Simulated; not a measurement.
Results of a calculation; reference values are marked as such.
Q: All-electron atom: neutral roentgenium in [Rn] 5f14 6d10 7s1 (a chosen configuration; the ground configuration is not known). Code: a radial shooting solver on a logarithmic mesh with Libxc functionals. Model: non-relativistic Kohn-Sham, r2SCAN, spin-polarised, spherical densities, point nucleus; open shells are filled with parallel spins first (spin-orbit coupling, left out, can overturn this in heavy ions); meta-GGA in the generalised Kohn-Sham scheme; relativity is left out, which matters for an element this heavy. Some entries of the table are withheld. Estimate them.

orbital,occ.,eigenvalue (hartree),<1/r> (bohr^-1)
1s up,1,-5456.161,110.4
1s down,1,-5456.161,110.4
2s down,1,-984.5925,26.41
2s up,1,-984.5923,26.41
2p down,3,-958.1708,26.45
2p up,3,-958.1707,26.45
3s up,1,-264.7805,10.58
3s down,1,-264.7805,10.58
3p up,3,-251.3451,10.55
3p down,3,-251.3451,10.55
3d down,5,-226.2502,10.51
3d up,5,-226.2501,10.51
4s up,1,-74.35033,4.983
4s down,1,-74.35019,4.983
4p up,3,-67.72221,4.912
4p down,3,-67.72208,4.912
4d up,5,-55.27925,4.782
4d down,5,-55.27919,4.782
4f up,7,-37.80166,4.600
4f down,7,-37.80163,4.600
5s up,1,-17.97491,2.443
5s down,1,-17.97461,2.443
5p up,3,-15.06901,2.360
5p down,3,-15.06868,2.360
5d up,5,-9.79664,2.185
5d down,5,-9.79624,2.185
5f up,7,-3.09109,1.848
5f down,7,-3.09060,1.848
6s down,1,(1),1.088
6s up,1,(2),1.088
6p down,3,(3),0.9912
6p up,3,(4),0.9907
6d up,5,-0.32921,0.7289
6d down,5,-0.32253,0.7377
7s up,1,-0.15355,0.3397
7s down,0,-0.10630,0.3403

A: 
(1) 6s down eigenvalue (hartree): -2.69497
(2) 6s up eigenvalue (hartree): -2.69446
(3) 6p down eigenvalue (hartree): -1.75666
(4) 6p up eigenvalue (hartree): -1.75632

Timing: the run behind this needed 0.32 s on one thread (processor not recorded).
